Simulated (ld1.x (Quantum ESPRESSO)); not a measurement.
## Wu–Cohen ultrasoft dataset for H (Z = 1), scalar-relativistic all-electron reference.

```
Element                 : hydrogen
Generator               : ld1.x (Quantum ESPRESSO) 7.5
Type                    : ultrasoft
Functional              : Wu–Cohen
Relativity              : scalar-relativistic
Frozen core             : none
Valence charge          : 1
Reference configuration : 1s1
Partial waves           : 1s (bound): rcut 1.00, rcutus 1.40 bohr; 1s channel at -0.15 Ry: rcut 1.00, rcutus 1.40 bohr; 2p channel at 0.45 Ry: rcut 1.00, rcutus 1.25 bohr
Local potential         : all-electron potential smoothed inside 1.10 bohr (lloc = -2)
Core correction         : none
Augmentation charge     : built from norm-conserving waves at rcut, not smoothed further
```

Results:

```
Cutoffs needed                            : 12 Ry and 21 Ry (the cutoffs (Ry, on a coarse ladder) from which the occupation-weighted sum of valence levels, in a spherical-Bessel basis at the reference potential, stays within 10 and 1 mRy of its value at 400 Ry)
Ghost test                                : no extra level below or beside the all-electron valence levels (s, p, d, f tested) (spherical-Bessel basis up to 400 Ry, 20 bohr box)
Lowest eigenvalue of the overlap operator : 0.95 (p channel)
```

Generation and tests took about 0.39 s on one core of a shared server CPU.
